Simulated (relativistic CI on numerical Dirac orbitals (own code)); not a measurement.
## Rg49+: sensitivity of the levels to the model

Base calculation: Dirac-Coulomb-Breit CI, separate exchange-only KLI orbitals for each configuration, model QED, unscaled Slater integrals.

Configuration list (outside the closed core [Kr] 4d10): 4f14 5s2, 4f14 5s 5p, 4f14 5s 5d, 4f14 5s 5f, 4f14 5s 5g, 4f14 5p 5d, 4f13 5s2 5p, 4f14 5p2, 4f13 5p3, 4f14 5d2, 4f13 5p 5d2, 4f14 5f2, 4f13 5p 5f2, 4f14 5p 5f, 4f13 5p2 5f. Double excitations out of closed p, d and f shells are left out; levels of such configurations are missing from the list, as are those of other unlisted configurations, and high levels can miss mixing partners.

Variants: (1) QED terms removed; (2) configuration mixing switched off. Shifts of the energy above 4f14 5s2 1S_0, in eV, for the lowest level and the first level of each name with at least 55 % of one term (blank where a level changes its place among those of its configuration and J or its character, or is not in the variant):

| Level | Base | Δ(1) | Δ(2) |
| --- | --- | --- | --- |
| 4f14 5s2 1S_0 | 0.000 | 0.000 | 0.000 |
| 4f14 5s 5p 3P°_0 | 99.593 | +1.745 | -1.054 |
| 4f14 5s 5p 3P°_1 | 107.507 | +1.746 | -0.818 |
| 4f14 5p2 3P_0 | 224.321 | +3.497 | -1.407 |
| 4f14 5s 5p 3P°_2 | 361.442 | +1.803 | -0.936 |
| 4f14 5s 5p 1P°_1 | 375.294 | +1.806 | -0.364 |
| 4f13 5s2 5p 3D_3 | 477.388 | -0.799 | -0.707 |
| 4f14 5p2 3P_1 | 478.504 | +3.566 | -0.878 |
| 4f14 5p2 1D_2 | 480.092 | +3.533 | +1.346 |
| 4f13 5s2 5p 3G_3 | 512.843 | -0.914 | -0.711 |
| 4f14 5s 5d 3D_1 | 534.278 | +2.359 | -0.961 |
| 4f14 5s 5d 3D_2 | 538.171 | +2.367 | -1.399 |
| 4f14 5s 5d 3D_3 | 578.871 | +2.281 | -0.856 |
| 4f14 5s 5d 1D_2 | 585.493 | +2.302 | -1.500 |
| 4f14 5p 5d 3F°_2 | 640.061 | +4.120 | -0.874 |
| 4f13 5s2 5p 3G_5 | 739.348 | -0.732 | -0.138 |
| 4f14 5p2 3P_2 | 740.906 | +3.619 | -1.163 |
| 4f13 5s2 5p 3F_4 | 743.741 | -0.732 | -0.145 |
| 4f14 5p2 1S_0 | 748.556 | +3.625 | -0.196 |
| 4f13 5s2 5p 3D_1 | 773.252 | -0.847 | -0.155 |
| 4f14 5s 5f 3F°_2 | 784.366 | +2.395 | -1.352 |
| 4f14 5s 5f 3F°_3 | 785.192 | +2.400 | -0.378 |

At this charge energies of transitions that change n are usually good to better than 1 %, and those within a shell (Δn = 0) to a few per cent.

Ionisation energy from the two ground configurations alone: base 2420.52 eV; QED terms removed 2422.8 eV.

LS names give the leading component of a level, which can be under half, so a name can repeat, a term be missing and a line seem to break the LS rules.

Cost: 3 timed runs behind this needed 2.4 to 3 s of wall time each, on one thread of Intel Xeon Platinum 8259CL (Skylake/Cascade Lake). The hosts were shared with other jobs.
